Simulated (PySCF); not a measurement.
What moves σ(Si)?

GIAO PBE0/pcSseg-1 on GFN2-xTB geometries (PySCF, gas phase, non-relativistic):

| SMILES | IAO charge (e) of Si | σ(Si) (ppm) |
| --- | --- | --- |
| O=CC/C([SiH3])=C/C(F)(F)F | 0.598 | 425.9 |
| O=C/C(=C/C(F)(F)F)[SiH2]O | 1.012 | 389.0 |
| O=C/C([SiH3])=C\C(F)F | 0.611 | 422.3 |
| O=C/C([SiH3])=C\C(F)(F)CF | 0.618 | 419.8 |
| O=C[C@H]([SiH3])CC(F)(F)F | 0.616 | 414.3 |
| O=C/C([SiH3])=C\CC(F)(F)F | 0.604 | 415.7 |
| O=CO/C([SiH3])=C\C(F)(F)F | 0.619 | 426.9 |
| CC(=O)/C([SiH3])=C\C(F)(F)F | 0.625 | 410.6 |
| O=C/C(=C\C(F)(F)F)[SiH2]F | 1.097 | 359.9 |
| O=C/C([SiH3])=C\C(F)(F)F | 0.614 | 421.7 |
| O=C/C(=C/C(F)(F)F)O[SiH3] | 0.874 | 386.5 |

**Question.** Fit σ(Si) as a line in the IAO charge of Si. How well does it hold?

**Answer.** σ = 486.0 − 108.1 x, with x in e; correlation -0.95, rms deviation 6.3 ppm, largest 12.5 ppm at `O=C/C(=C/C(F)(F)F)[SiH2]O`. A charge says how many electrons sit at the atom, not how easily they circulate, so such a line holds only within like compounds.

**Question.** A further member, `O=C/C([SiH3])=C/OC(F)(F)F`, has x = 0.609. What does the line predict, and what does the calculation give?

**Answer.** The line gives 420.2 ppm; the calculation 438.8 ppm, a difference of 18.6 ppm, outside the usual scatter of the fit.

Timing: 12 timed runs behind this (PBE0/pcSseg-1 NMR shielding; inputs of 14 to 17 atoms) took 52 s to 2.4 min of wall time each (median 79 s), on one thread of various Arm Neoverse and Intel Xeon processors. The hosts were shared with other jobs.
